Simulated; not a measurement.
A set of 12 reactions (ligand exchange), with CCSD(T)/CBS values in kJ/mol:

```csv
reaction,ΔE
`[CH3][AlH][CH]=O` + NH₃ → `[NH2][AlH][CH]=O` + CH₄,-106.3
`O[Si](O)(O)O[SiH2]F` + `CBO` → `CBO[SiH2]F` + `O[Si](O)(O)O`,23.0
`NC(=O)[SiH2]CCl` + H–F → `NC(=O)[SiH2]F` + `CCl`,-139.0
`[CH3][SnH]([F])[Br]` + HBr → `[F][SnH]([Br])[Br]` + CH₄,-105.8
`BC(F)OC=O` + `C#CS` → `BSC#C` + `O=COCF`,-78.7
`[NH2][Ga]([F])[F]` + HI → `[F][Ga]([F])[I]` + NH₃,-80.2
`C[Si](C)(O)[SiH3]` + NH₃ → `C[Si](N)(O)[SiH3]` + CH₄,-65.6
`B[O][AlH][CH3]` + `C=CN[SiH3]` → `BN([SiH3])C=C` + `[CH3][AlH][OH]`,3.6
`BC1C[SiH2]1` + `BC(O)O` → `BOC(B)O` + `C1C[SiH2]1`,-55.2
`BC1C[SiH2]1` + `CS[SiH2]O` → `BO[SiH2]SC` + `C1C[SiH2]1`,-68.2
`[F][GeH2][CH2][GeH3]` + NH₃ → `[NH2][GeH2][F]` + `[CH3][GeH3]`,-20.5
`CBSCF` + `[NH2][AlH2]` → `CB[NH][AlH2]` + `FCS`,-19.7
```

Calculated with an electronic-structure code (gas phase, PBE0-D4/def2-TZVP geometries, no zero-point term in ΔE). CCSD(T)/CBS is the MP2 limit (def2-TZVPP, def2-QZVPP) plus CCSD(T) − MP2 in def2-TZVPP, frozen cores. This one scheme is used for every species. DFT in def2-TZVPP. B3LYP here is the variant with VWN-RPA as its local correlation; programs differ in this. def2 core potentials past Kr. For Br, Ga, Ge, I, Sn outer-core shells are correlated without core-valence functions, which leaves a few kJ/mol of doubt a bond. Scalar relativity is left out up to krypton. Each species was taken in one conformer, which may not be the lowest. Close contacts that the SMILES don't draw, and that count in the energies: O···B 1.66 Å in `BC(O)O`; B···O 1.72 Å in `BOC(B)O`; H···Al 1.95 Å in `CB[NH][AlH2]`.

Task: Give the mean, mean absolute and largest difference (level minus CCSD(T)/CBS, kJ/mol) for: PBE-D4, PBE0-D4, ωB97X-V, ωB97M-V, B2PLYP, r2SCAN, PBE0, B3LYP, SCS-MP2/def2-TZVPP, HF/def2-QZVPP, MP2/def2-QZVPP, SCS-MP2/def2-QZVPP, MP2/CBS(def2), CCSD/CBS(def2). (Best estimate.)

Result: Computed: 
| level | mean | mean absolute | largest |
| --- | --- | --- | --- |
| PBE-D4 | 1.1 | 6.4 | -21.5 |
| PBE0-D4 | 0.4 | 5.4 | -15.6 |
| ωB97X-V | -1.0 | 3.6 | 7.9 |
| ωB97M-V | -0.6 | 2.0 | -5.5 |
| B2PLYP | -2.4 | 5.6 | -12.8 |
| r2SCAN | -2.4 | 5.8 | -15.9 |
| PBE0 | -0.1 | 5.2 | -14.5 |
| B3LYP | -2.2 | 8.3 | 17.8 |
| SCS-MP2/def2-TZVPP | -1.9 | 3.8 | -7.9 |
| HF/def2-QZVPP | -5.0 | 21.8 | 63.9 |
| MP2/def2-QZVPP | -1.9 | 3.6 | -22.4 |
| SCS-MP2/def2-QZVPP | -2.1 | 3.2 | -8.1 |
| MP2/CBS(def2) | -1.8 | 4.1 | -21.6 |
| CCSD/CBS(def2) | 0.0 | 3.2 | 13.9 |

The largest T1 diagnostic in the set is 0.015, for `NC(=O)[SiH2]F` (customary mark 0.02).

CCSD(T)/CBS is a level of theory with its own doubt, and the functionals carry their triple-zeta basis error, so these figures describe this set and don't rank the functionals.

Wall-clock times of runs on species here (2 to 15 atoms): PBE-D4/def2-TZVPP single point (41 runs), 0.2 to 14 s each on 2 to 4 threads, plus one NVIDIA H100 GPU for 5 of the runs; wB97X-V/def2-TZVPP single point (41 runs), 0.4 to 14 s each on 2 to 4 threads, plus one NVIDIA H100 GPU for 5 of the runs; MP2/def2-QZVPP single point (29 runs), 3.8 to 47 s each on 2 to 4 threads, plus one NVIDIA H100 GPU for 6 of the runs; PBE0-D4/def2-TZVP vibrational analysis (31 runs), 1.2 s to 4.1 min each on 2 to 4 threads, plus one NVIDIA H100 GPU for 2 of the runs. They ran on various AMD EPYC, Arm Neoverse and Intel Xeon processors (where recorded). Some hosts and some GPUs were shared, and the program was a development build.
